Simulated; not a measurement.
The chromium ion Cr0.25+, configuration [Ar] 4s(up 0.5, down 0.5) 3d(up 2.75, down 2) (fractional occupations, a model configuration). Calculated with a radial shooting solver on a logarithmic mesh with Libxc functionals: non-relativistic Kohn-Sham, BLYP, spin-polarised, spherical densities, point nucleus.

Unscreened Slater integrals over Kohn-Sham orbitals (cm^-1). They are taken over the spin-up orbitals.

\begin{tabular}{lr}
integral & value \\ \hline
F0(3d,3d) & 148120 \\
F2(3d,3d) & 65091 \\
F4(3d,3d) & 39892 \\
F0(3d,4s) & 75581 \\
G2(3d,4s) & 11906 \\
F0(3d,3p) & 171850 \\
F2(3d,3p) & 77946 \\
G1(3d,3p) & 96640 \\
G3(3d,3p) & 57691 \\
F0(4s,4s) & 60333 \\
F0(4s,3p) & 78672 \\
G1(4s,3p) & 4195.7 \\
F0(3p,3p) & 205380 \\
F2(3p,3p) & 102510 \\
\end{tabular}

Derived for the open shells (J is the average intra-shell exchange parameter used in DFT+U). 3d: Racah B = F2/49 - 5 F4/441 = 876.1 cm^-1, C = 35 F4/441 = 3166 cm^-1, C/B = 3.61, F4/F2 = 0.613, J = (F2 + F4)/14 = 7499 cm^-1.

Timing: the run behind this took 0.16 s of wall time on one thread (processor not recorded).
